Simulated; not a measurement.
Reactions of `[NH2][Zn][AlH][F]`.

Computed with an electronic-structure code on PBE0-D4/def2-TZVP structures; ΔE is electronic, products minus reactants. CCSD(T)/CBS is the MP2 limit (def2-TZVPP, def2-QZVPP) plus CCSD(T) − MP2 in def2-TZVPP, frozen cores. This one scheme is used for every species. For Br outer-core shells are correlated without core-valence functions, which leaves a few kJ/mol of doubt a bond. Scalar relativity is left out up to krypton. One conformer a species, not always the lowest.

```tsv
reaction	HF/CBS(def2) (kJ/mol)
`[NH2][Zn][AlH][F]` + `C=COCC` → `C=C[O][AlH][F]` + `C[CH2][Zn][NH2]`	-123
`[NH2][Zn][AlH][F]` + `C=CBr` → `[NH2][Zn][Br]` + `C=[CH][AlH][F]`	-208
`[NH2][Zn][AlH][F]` + `C=C(O)[SiH3]` → `C=C([SiH3])[O][AlH][F]` + `[NH2][ZnH]`	-111
`[NH2][Zn][AlH][F]` + `C[SiH2]N` → `[NH2][Zn][NH2]` + `C[SiH2][AlH][F]`	91
`[NH2][Zn][AlH][F]` + ethane → `C[CH2][Zn][NH2]` + `[F][AlH2]`	83
`[NH2][Zn][AlH][F]` + `C#CSC` → `C[S][Zn][NH2]` + `C#[C][AlH][F]`	-152
`[NH2][Zn][AlH][F]` + `BC(=C)O` → `B[C](=C)[AlH][F]` + `[NH2][Zn][OH]`	-63
`[NH2][Zn][AlH][F]` + CH₃OH → `C[O][AlH][F]` + `[NH2][ZnH]`	-113
`[NH2][Zn][AlH][F]` + `CBCC` → `C[CH2][Zn][NH2]` + `C[BH][AlH][F]`	116
`[NH2][Zn][AlH][F]` + CH₃SH → `C[S][Zn][NH2]` + `[F][AlH2]`	-49
```

Question: Give the CCSD(T)/CBS values in the same order. (Estimate.)

Answer: Computed: -134, -180, -102, 69, 66, -142, -68, -104, 100, -48 kJ/mol.

Largest T1 diagnostic: 0.017, for `[NH2][Zn][OH]`.

Wall-clock times of runs on species here (4 to 13 atoms): PBE0-D4/def2-TZVPP single point (26 runs), 0.3 to 15 s each; PBE0-D4/def2-TZVP relaxation (26 runs), 1.4 s to 1.7 min each; CCSD(T)/def2-TZVPP single point (19 runs), 0.6 s to 5.6 min each; PBE0-D4/def2-TZVP vibrational analysis (25 runs), 3 s to 6.5 min each. They ran on 2 to 4 threads of various Arm Neoverse and Intel Xeon processors (where recorded). Some hosts were shared, and the program was a development build.
